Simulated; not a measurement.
Problem. The table gives one normalised radial function P(r) = r R(r) of Rg in [Hg] 5f14 6p5 6d10 7s1 7p1 (r in bohr). Method: scalar-relativistic Kohn-Sham, LDA (Slater exchange, Perdew-Wang correlation), spin-unpolarised, spherical densities, finite nucleus; Fermi nuclear charge, rms radius 6.05 fm (estimated from 0.836 A^(1/3) + 0.57 fm); computed with a radial shooting solver on a logarithmic mesh with Libxc functionals.

r,P
0.00275,0.0000
0.003253,0.0000
0.003817,0.0000
0.004516,0.0000
0.005342,0.0001
0.006268,0.0001
0.007415,0.0002
0.008702,0.0003
0.01029,0.0006
0.01208,0.0011
0.01429,0.0019
0.0169,0.0034
0.01984,0.0059
0.02347,0.0103
0.02754,0.0172
0.03257,0.0290
0.03823,0.0468
0.04522,0.0757
0.05349,0.1191
0.06277,0.1779
0.07426,0.2613
0.08714,0.3617
0.1031,0.4837
0.121,0.6023
0.1431,0.7043
0.1693,0.7479
0.1986,0.6993
0.235,0.5251
0.2758,0.2366
0.3262,-0.1663
0.3828,-0.5850
0.4528,-0.9747
0.5357,-1.2311
0.6286,-1.3092
0.7436,-1.2239
0.8727,-1.0282
1.032,-0.7684
1.211,-0.5262
1.433,-0.3173
1.695,-0.1704
1.989,-0.0840
2.353,-0.0350
2.762,-0.0132
3.267,-0.0040
3.834,-0.0011
4.535,-0.0002
5.364,0.0000
6.295,0.0000
7.447,0.0000
8.739,0.0000
10.34,0.0000
12.13,0.0000
14.35,0.0000

Which n and l does it have? It may be an empty orbital.

Solution. n = 5, l = 3: the number of nodes gives n - l - 1 = 1, the rise at small r (about r^(l+1), flatter next to the nucleus through relativity) gives l, and the extent must fit the shell. The curve is that of 5f. 5f: eigenvalue -69.928 eV, 1 radial node at r = 0.305 bohr, <r> = 0.728 bohr, 90 % of the charge inside 1.10 bohr.

Time and hardware: the run behind this took 0.23 s of wall time on one thread (processor not recorded).
